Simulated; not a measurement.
Species: the neodymium ion Nd55+. Configuration: [He] 2s2 2p1.

Calculated with a radial shooting solver on a logarithmic mesh with Libxc functionals: scalar-relativistic Kohn-Sham, PBE, spin-unpolarised, spherical densities, point nucleus.

Energy parts (hartree):
total: -5064.8023
kinetic: 5571.0164
electron-nucleus: -10782.2552
Hartree: 206.6048
exchange-correlation: -60.1683

Orbitals (lengths in bohr, moments of r in powers of bohr):
| orbital | occ. | eigenvalue (hartree) | <r^4> |
|---|---|---|---|
| 1s | 2 | -1800.422 | 1.494e-06 |
| 2s | 2 | -432.0441 | 0.0001994 |
| 2p | 1 | -409.9139 | 0.0001375 |
| 3s | 0 | -184.8987 | 0.004695 |
| 3p | 0 | -178.2807 | 0.004193 |
| 3d | 0 | -173.3077 | 0.002452 |

The highest occupied level is 2p at -11154.3 eV. Summed over all electrons, <r^2> = 0.03182 bohr^2, which gives a Langevin (diamagnetic) susceptibility term of -0.0252 x 10^-6 cm^3/mol.

Timing: the calculation behind this took 0.05 s of wall time on one thread (processor not recorded).
